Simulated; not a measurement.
**Reading a saddle point**

A first-order saddle point of C$_{2}$H$_{10}$AlN, singlet, PBE0-D4/def2-TZVP, with one imaginary mode of 1426i cm⁻¹:

```csv
atom,x (Å),y (Å),z (Å)
Al1,-0.5336,-0.9083,0.8590
C2,-0.7507,1.2439,1.0914
H3,-1.8249,-1.4296,0.0942
H4,-0.0496,-1.4761,2.2614
H5,0.2399,0.6110,0.3202
N6,0.9003,-0.4143,-0.2949
C7,0.8001,-0.4280,-1.7441
H8,-1.5765,0.9136,1.7443
H9,-1.2167,1.8748,0.3316
H10,-0.1060,1.8531,1.7285
H11,1.8486,-0.5605,0.0247
H12,-0.2109,-0.1338,-2.0384
H13,0.9820,-1.4212,-2.1689
H14,1.4980,0.2752,-2.2090
```

Program: an electronic-structure code. Basis: def2-TZVPP and def2-QZVPP. Cores are frozen in the correlated methods. Extrapolation: Hartree–Fock as exp(−7.88 √X), correlation as X^−2.97.

Task: Which contacts change along the imaginary mode, and what lies on either side? (A judgement: the text doesn't fix the answer.)

Result: The calculation gives: The step is CH₅Al ([CH3][AlH2]) + CH₅N ([CH3][NH2]) → CH₆AlN ([CH3][NH][AlH2]) + CH₄, with the molecules in contact on both sides. Shortening one way: Al1–N6, C2–H5; lengthening the same way: Al1–C2, H5–N6.
```
  pair  one side (Å)  saddle (Å)  other side (Å)
Al1–N6          2.05        1.91            1.77
 C2–H5          3.31        1.41            1.09
Al1–C2          1.98        2.18            3.21
 H5–N6          1.02        1.37            3.04
```

Task: Which side is lower, and how far does the saddle lie above each? (An estimate is asked for; the value comes from the calculation.)

Result: The calculation gives: The side with Al1–C2, H5–N6 short is lower by 4.65 kcal/mol; the saddle lies 35.83 kcal/mol above it and 31.18 kcal/mol above the other (CCSD(T) at an estimated basis limit (MP2 extrapolated from triple and quadruple zeta, plus CCSD(T) − MP2 in triple zeta); electronic energies).

No T1 diagnostic of these runs exceeds 0.012.

The step is the kind of exchange with an N–H group that builds nitride films in atomic layer and chemical vapour deposition.

Labels in which every atom is bracketed show which atoms are joined, not bond orders.

For scale, one of the runs: CCSD(T)/def2-TZVPP, 275 basis functions, launched by `dft run in.yaml --threads 4 --pin off --events-out ev --progress --plain --max-ram 9574MiB`. Hardware: 4 CPU threads of an Arm Neoverse V2, shared host. Wall time 2.6 min; peak host memory 7.4 GiB.
